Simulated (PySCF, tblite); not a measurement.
Isomers of [C5H14OP]+ (charge +1), one GFN2-xTB conformer each. Single-point energies are computed at PBE0/pcSseg-1 (PySCF, gas phase, no added dispersion term), electronic only.

```json
{"SMILES": "CC[P@H+](C)COC", "GFN2-xTB relative energy (kJ/mol)": "68.7"}
{"SMILES": "C[PH+](C)CCCO", "GFN2-xTB relative energy (kJ/mol)": "0.0"}
{"SMILES": "CCCC[PH2+]CO", "GFN2-xTB relative energy (kJ/mol)": "98.0"}
```

Conformers: `[CH3:1][CH2:2][P@H+:3]([CH3:4])[CH2:5][O:6][CH3:7]` (charge +1) with C1–C2–P3–C4 -175°, C2–P3–C5–O6 -176°, P3–C5–O6–C7 177°; `[CH3:1][PH+:2]([CH3:3])[CH2:4][CH2:5][CH2:6][OH:7]` (charge +1) with C1–P2–C4–C5 -44°, P2–C4–C5–C6 -60°, C4–C5–C6–O7 48°, C5–C6–O7–H 175°; `[CH3:1][CH2:2][CH2:3][CH2:4][PH2+:5][CH2:6][OH:7]` (charge +1) with C1–C2–C3–C4 -177°, C2–C3–C4–P5 -51°, C3–C4–P5–C6 -163°, C4–P5–C6–O7 -177°, P5–C6–O7–H -178°.

**Question.** What does PBE0/pcSseg-1 give for the same structures?

**Answer.** 
```json
{"SMILES": "C[PH+](C)CCCO", "PBE0/pcSseg-1 E (Eh)": "-614.81132", "PBE0/pcSseg-1 (kJ/mol)": "0.0", "GFN2-xTB (kJ/mol)": "0.0", "point group": "C1"}
{"SMILES": "CC[P@H+](C)COC", "PBE0/pcSseg-1 E (Eh)": "-614.78313", "PBE0/pcSseg-1 (kJ/mol)": "74.0", "GFN2-xTB (kJ/mol)": "68.7", "point group": "C1"}
{"SMILES": "CCCC[PH2+]CO", "PBE0/pcSseg-1 E (Eh)": "-614.76752", "PBE0/pcSseg-1 (kJ/mol)": "115.0", "GFN2-xTB (kJ/mol)": "98.0", "point group": "C1"}
```

Both levels put the same isomer lowest; measured from each level's own lowest isomer, the values differ by up to 17.0 kJ/mol (CCCC[PH2+]CO: 98.0 against 115.0). 

**Question.** Which frontier levels and rotational constants go with these structures?

**Answer.** 
```tsv
SMILES	HOMO (eV, PBE0/pcSseg-1)	LUMO (eV)	A, B, C (MHz)
C[PH+](C)CCCO	-12.44	-3.37	3436, 1474, 1285
CC[P@H+](C)COC	-12.03	-3.71	3340, 1198, 942.1
CCCC[PH2+]CO	-13.04	-4.36	5759, 802.7, 733.6
```

**Question.** What happens when harmonic zero-point energies from GFN2-xTB frequencies are added?

**Answer.** 
```tsv
SMILES	ZPE (kJ/mol)	electronic (kJ/mol)	with ZPE (kJ/mol)
C[PH+](C)CCCO	473.1	0.0	0.0
CC[P@H+](C)COC	468.4	74.0	69.3
CCCC[PH2+]CO	471.1	115.0	113.0
```

The zero-point energies span 4.7 kJ/mol. The order is unchanged.

Timing: 3 of the runs behind this (PBE0/pcSseg-1 NMR shielding; inputs of 21 atoms) took 53 to 93 s of wall time each, on one thread (processor not recorded).
